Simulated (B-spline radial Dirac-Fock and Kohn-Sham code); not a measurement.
## The L2-M45M45 Auger spectrum of Bk⁴⁵⁺

System: the Bk⁴⁵⁺ ion, configuration [Kr] 4d10 4f6.

Model: relaxed Dirac-Fock hole states (ΔSCF) with Breit and QED corrections and a finite nucleus. Program: a B-spline atomic structure program. The two-hole levels come from diagonalising the Coulomb interaction among the jj configurations; intensities are independent-particle Coulomb rates. Kinetic energies are from the vacuum level. Correlation and solid-state effects are left out. Open outer shells are spectators and are not coupled to the holes.

| kinetic energy (eV) | J | leading jj holes (weight) | leading LS term (weight) |
| --- | --- | --- | --- |
| 13585.6 | 0 | M4M4 (1.00) | ³P0 (0.55) |
| 13618.4 | 2 | M4M4 (1.00) | ³F2 (0.64) |
| 13835.9 | 4 | M4M5 (1.00) | ¹G4 (0.83) |
| 13837.0 | 1 | M4M5 (1.00) | ³P1 (1.00) |
| 13843.3 | 2 | M4M5 (1.00) | ³P2 (0.51) |
| 13856.7 | 3 | M4M5 (1.00) | ³F3 (1.00) |
| 14043.5 | 0 | M5M5 (1.00) | ¹S0 (0.55) |
| 14071.6 | 2 | M5M5 (1.00) | ¹D2 (0.49) |
| 14083.3 | 4 | M5M5 (1.00) | ³F4 (0.83) |

The intensity is shared as follows: 13835.9 eV 67.5 %, 13618.4 eV 17.7 %, 13856.7 eV 8.3 %, 13585.6 eV 1.8 %, 14071.6 eV 1.5 %, 13843.3 eV 1.3 %, 13837.0 eV 1.0 %, 14083.3 eV 0.7 %, 14043.5 eV 0.1 %.

The strongest line, by its leading LS label ¹G4, lies at 13835.9 eV. The mean weight of the leading component is 1.00 in jj and 0.71 in LS coupling, so jj labels describe these levels better.

Values without a named source are computed, but for edge energies of neutral atoms, which are taken from tables.
